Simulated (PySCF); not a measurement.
These are PBE-D3(BJ)/def2-TZVP in PySCF values and carry that method's errors. Isolated molecules, 0 K electronic values unless said otherwise. One relaxed conformer stands for a flexible species; it need not be the lowest. Delta-SCF ions had no search for a lower state. 

Reference species (SMILES): `[SiH3][Si](N)=C` (neutral, multiplicity 1).

- LUMO = -1.51 eV
- vertical ionisation energy (Delta-SCF) = 7.58 eV

Changed species: `[SiH3]/C=N\[SiH3]`.

### Question
Predict the effect on the LUMO and vertical ionisation energy (Delta-SCF).

### Answer
the LUMO falls by 1.04 eV, to -2.55 eV; the vertical ionisation energy (Delta-SCF) rises by 0.91 eV, to 8.49 eV.
